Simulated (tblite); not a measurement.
Species: C4H5ClSi.
Bonds: Cl1–C2, C2–C3 (double), C3–C4, C4–C5 (double), C5–Si6, C2–Si6. Hydrogens: H7 on C3; H8 on C4; H9 on C5; H10, H11 on Si6.

Computed with GFN2-xTB (tblite), gas phase: Langevin dynamics at 600 K from the optimised GFN2-xTB geometry, time step 0.5 fs, friction 0.01 fs⁻¹, 2000 steps. The instantaneous temperature is 2·E(kin)/(3Nk) with all 3N coordinates.

| t (fs) | T (K) | E(pot) above start (eV) | Cl1–C2 (Å) | C2=C3 (Å) | C3–C4 (Å) | C4=C5 (Å) | C5–Si6 (Å) | C3–H7 (Å) |
| --- | --- | --- | --- | --- | --- | --- | --- | --- |
| 0 | 526 | 0.000 | 1.716 | 1.339 | 1.453 | 1.341 | 1.883 | 1.080 |
| 50 | 351 | 0.533 | 1.721 | 1.326 | 1.464 | 1.328 | 1.865 | 1.109 |
| 100 | 403 | 0.752 | 1.797 | 1.374 | 1.437 | 1.346 | 1.911 | 1.097 |
| 150 | 573 | 0.750 | 1.640 | 1.334 | 1.462 | 1.378 | 1.906 | 1.054 |
| 200 | 577 | 0.739 | 1.817 | 1.366 | 1.413 | 1.336 | 1.924 | 1.162 |
| 250 | 580 | 0.735 | 1.647 | 1.324 | 1.440 | 1.364 | 1.936 | 1.022 |
| 300 | 502 | 0.602 | 1.747 | 1.334 | 1.442 | 1.352 | 1.895 | 1.155 |
| 350 | 546 | 0.629 | 1.751 | 1.332 | 1.461 | 1.286 | 1.911 | 1.040 |
| 400 | 574 | 0.799 | 1.724 | 1.333 | 1.456 | 1.369 | 1.876 | 1.134 |
| 450 | 570 | 0.743 | 1.716 | 1.393 | 1.434 | 1.382 | 1.931 | 1.020 |
| 500 | 588 | 1.005 | 1.737 | 1.375 | 1.376 | 1.320 | 1.890 | 1.101 |
| 550 | 540 | 0.496 | 1.719 | 1.326 | 1.536 | 1.357 | 1.916 | 1.144 |
| 600 | 310 | 0.823 | 1.714 | 1.418 | 1.409 | 1.311 | 1.920 | 1.047 |
| 650 | 636 | 0.728 | 1.751 | 1.362 | 1.463 | 1.398 | 1.853 | 1.093 |
| 700 | 556 | 1.009 | 1.759 | 1.274 | 1.439 | 1.326 | 1.834 | 1.102 |
| 750 | 923 | 0.631 | 1.707 | 1.363 | 1.460 | 1.289 | 1.891 | 1.107 |
| 800 | 638 | 0.716 | 1.755 | 1.366 | 1.402 | 1.429 | 1.854 | 1.042 |
| 850 | 782 | 0.552 | 1.705 | 1.360 | 1.502 | 1.368 | 1.875 | 1.078 |
| 900 | 413 | 0.640 | 1.695 | 1.335 | 1.453 | 1.284 | 1.905 | 1.089 |
| 950 | 573 | 0.704 | 1.715 | 1.293 | 1.469 | 1.430 | 1.901 | 1.008 |
| 1000 | 695 | 0.526 | 1.634 | 1.349 | 1.424 | 1.353 | 1.867 | 1.165 |

Task: From 500 fs on, how do temperature and potential energy compare with equipartition?

Result: The mean temperature of these 11 frames is 605 K against the target 600 K, and the mean potential energy 0.71 eV against 27 × kT/2 = 0.70 eV for 27 classical harmonic modes. For 11 atoms in a canonical ensemble the temperature itself scatters by T·√(2/(3N)) = 148 K; here its standard deviation is 158 K. The whole run lasts only 10 friction times of 100 fs, so these averages carry a wide statistical error.

Task: What are the kinetic and total energies of the listed frame with the highest potential energy?

Result: The one at 700 fs, 1.009 eV above the start. Its kinetic energy is 3NkT/2 = 0.790 eV at 556 K, so the sum is 1.80 eV; over the listed frames the sum runs from 0.75 to 1.94 eV, since the thermostat adds and removes energy.

Task: How much do the listed bonds fluctuate from 500 fs on?

Result: 
| bond | at the start (Å) | mean (Å) | standard deviation (Å) |
| --- | --- | --- | --- |
| Cl1–C2 | 1.716 | 1.717 | 0.034 |
| C2=C3 | 1.339 | 1.347 | 0.038 |
| C3–C4 | 1.453 | 1.448 | 0.044 |
| C4=C5 | 1.341 | 1.351 | 0.049 |
| C5–Si6 | 1.883 | 1.882 | 0.027 |
| C3–H7 | 1.080 | 1.089 | 0.043 |

The motion is classical and holds no zero-point motion.

The cost below is that of the whole dynamics run. The run took 18 s wall on an Arm Neoverse N1 with one thread, shared host with 64 logical CPUs at a one-minute load of 57, and the process peaked at 0.18 GiB of memory.
